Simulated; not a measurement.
A set of 12 reactions (redistribution), with CCSD(T)/CBS values in kJ/mol:

```csv
reaction,ΔE
`[OH][AlH][CH2]S` + `F[SiH]([SiH3])O[SiH3]` → `[F][AlH][CH2]S` + `O[SiH]([SiH3])O[SiH3]`,-0.4
`B[SiH](N)[SiH2]F` + `O[SiH2]O` → `B[SiH2]N` + `O[SiH2]O[SiH2]F`,-134.9
`B[SiH](N)[SiH2]F` + `C[N]([SiH3])[AlH][F]` → `[BH2][AlH][N](C)[SiH3]` + `N[SiH](F)[SiH2]F`,53.0
`C[O][Y]([NH2])[NH2]` + `C[SiH2]Cl` → `C[O][Y]([NH2])[Cl]` + `C[SiH2]N`,-92.2
`O[Si](O)(F)CF` + `C=C[SiH2][SnH3]` → `C=C[SiH2][Si](O)(O)F` + `F[CH2][SnH3]`,63.8
`[CH3][SnH2][CH2][SiH3]` + `[CH3][Sn][SH]` → `[SiH3][CH2][SnH2][SH]` + `[CH3][Sn][CH3]`,57.0
`C[NH][GeH2][F]` + `O[SiH2]O[SiH2]F` → `C[NH][GeH3]` + `O[SiH2]O[SiH](F)F`,-84.2
`[CH3][AlH][C]#N` + `C[N](C)[Hf]([OH])([Cl])[N](C)C` → `N#[C][AlH2]` + `C[O][Hf]([Cl])([N](C)C)[N](C)C`,98.5
`O=C([SiH3])[SeH]` + `C[CH2][AlH][SiH3]` → `[SiH3][CH2][AlH][SiH3]` + `CC(=O)[SeH]`,-64.1
`C[SiH2]C(F)Cl` + `F[Si](F)(Cl)[GeH3]` → `C[Si@H](F)[C@@H](F)Cl` + `F[SiH](Cl)[GeH3]`,13.7
`C[SiH2]C[S][AlH2]` + `C[SiH](S)O[SiH3]` → `C[SiH]([AlH2])O[SiH3]` + `C[SiH2]CSS`,204.9
`C[S][AlH2]` + `F[Si](F)(F)[GeH3]` → `F[Si](F)(F)[AlH2]` + `C[S][GeH3]`,87.6
```

Computed with an electronic-structure code on PBE0-D4/def2-TZVP structures; ΔE is electronic, products minus reactants. CCSD(T)/CBS adds triple-zeta CCSD(T) − MP2 to the extrapolated MP2 energy (def2 sets, frozen cores). This one scheme is used for every species. Functionals use def2-TZVPP. B3LYP here is the variant with VWN-RPA as its local correlation; programs differ in this. Elements past krypton have def2 core potentials. For Ge, Hf, Se, Sn, Y outer-core shells are correlated without core-valence functions, which leaves a few kJ/mol of doubt a bond. Scalar relativity is left out up to krypton. Each species was taken in one conformer, which may not be the lowest.

Task: Give the mean, mean absolute and largest difference (level minus CCSD(T)/CBS, kJ/mol) for: r2SCAN-D4, B3LYP-D4, ωB97M-V, PBE, r2SCAN, PBE0, B3LYP, SCS-MP2/def2-TZVPP, CCSD/def2-TZVPP, CCSD(T)/def2-TZVPP, HF/def2-QZVPP, MP2/def2-QZVPP, MP2/CBS(def2), CCSD/CBS(def2). (Best estimate.)

Result: Computed: 
| level | mean | mean absolute | largest |
| --- | --- | --- | --- |
| r2SCAN-D4 | 2.2 | 2.7 | 9.8 |
| B3LYP-D4 | -0.8 | 4.1 | -14.9 |
| ωB97M-V | 0.4 | 1.6 | 4.3 |
| PBE | 2.6 | 8.4 | 31.5 |
| r2SCAN | 2.3 | 2.9 | 9.3 |
| PBE0 | 0.8 | 3.8 | 19.4 |
| B3LYP | -0.9 | 4.3 | -19.3 |
| SCS-MP2/def2-TZVPP | -1.1 | 3.4 | -12.0 |
| CCSD/def2-TZVPP | -1.8 | 2.1 | -6.8 |
| CCSD(T)/def2-TZVPP | -0.7 | 1.4 | -6.6 |
| HF/def2-QZVPP | -8.2 | 10.6 | -33.7 |
| MP2/def2-QZVPP | 1.7 | 3.6 | 15.9 |
| MP2/CBS(def2) | 2.2 | 3.8 | 15.8 |
| CCSD/CBS(def2) | -1.1 | 1.6 | -4.5 |

The largest T1 diagnostic in the set is 0.015, for `O=C([SiH3])[SeH]` (customary mark 0.02).

CCSD(T)/CBS is a level of theory with its own doubt, and the functionals carry their triple-zeta basis error, so these figures describe this set and don't rank the functionals.

Wall times of runs on species here (5 to 25 atoms): PBE0-D4/def2-TZVPP single point (46 runs), 0.85 to 19 s each on 2 to 4 threads, plus one NVIDIA H100 GPU for 4 of the runs; r2SCAN-D4/def2-TZVPP single point (46 runs), 1.7 to 27 s each on 2 to 4 threads, plus one NVIDIA H100 GPU for 4 of the runs; wB97M-V/def2-TZVPP single point (46 runs), 3.6 to 54 s each on 2 to 4 threads, plus one NVIDIA H100 GPU for 4 of the runs; MP2/def2-QZVPP single point (44 runs), 3.8 to 82 s each on 2 to 4 threads, plus one NVIDIA H100 GPU for 5 of the runs; PBE0-D4/def2-TZVP relaxation (46 runs), 6 s to 6.6 min each on 2 to 4 threads, plus one NVIDIA H100 GPU for 5 of the runs; CCSD(T)/def2-TZVPP single point (46 runs), 3.2 s to 18 min each on 2 to 4 threads, plus one NVIDIA H100 GPU for 7 of the runs. They ran on various AMD EPYC, Arm Neoverse and Intel Xeon processors (where recorded). Some hosts and some GPUs were shared with other jobs. The program was a development build.
